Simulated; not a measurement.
`BN(C=C)[SiH2]C` + `F[SiH2][SiH3]` → `C[SiH2][SiH](F)[SiH3]` + `BNC=C`  (formal exchange of groups at the Si–N bond)

Program: an electronic-structure code. Geometries: PBE0-D4/def2-TZVP. ΔE: electronic, gas phase. CBS: MP2 limit from def2 TZ/QZ plus the TZ coupled-cluster correction, frozen cores. Functionals use def2-TZVPP. Each species was taken in one conformer, which may not be the lowest.

```
             level  ΔE (kJ/mol)
           ωB97X-V         34.6
            B2PLYP         36.1
            r2SCAN         26.2
     HF/def2-TZVPP         43.0
     HF/def2-QZVPP         44.5
SCS-MP2/def2-QZVPP         49.9
      HF/CBS(def2)         44.7
    CCSD/CBS(def2)         40.7
```

Q: What does CCSD(T)/CBS give? (Best estimate.)

A: Computed: +40.7 kJ/mol. The listed levels differ from it by -6.1, -4.6, -14.5, 2.3, 3.8, 9.2, 4.0, 0.0 kJ/mol.

Largest T1 diagnostic among the species: 0.013.

From PBE to PBE0 (25 % exact exchange), in def2-TZVPP and without D4, ΔE moves by +7.7 kJ/mol. The D4 term adds +7.0 kJ/mol with B3LYP and +3.7 kJ/mol with PBE0; it sums over pairs of atoms, weighted by their polarisabilities, and B3LYP, whose exchange is more repulsive, gets the larger term.

CCSD(T)/CBS has its own doubt, a few kJ/mol and more with outer-core shells, so smaller differences from it don't rank the levels.

B3LYP here is the variant with VWN-RPA as its local correlation; programs differ in this.

Wall-clock times of runs on species here (8 to 16 atoms): PBE0-D4/def2-TZVPP single point (4 runs), 1.3 to 5.5 s each on 2 to 4 threads, plus one NVIDIA H100 GPU for one of the runs; PBE0-D4/def2-TZVP vibrational analysis (3 runs), 40 s to 5.8 min each on 2 to 4 threads. They ran on various AMD EPYC and Arm Neoverse processors (where recorded). Some hosts and some GPUs were shared, and the program was a development build.
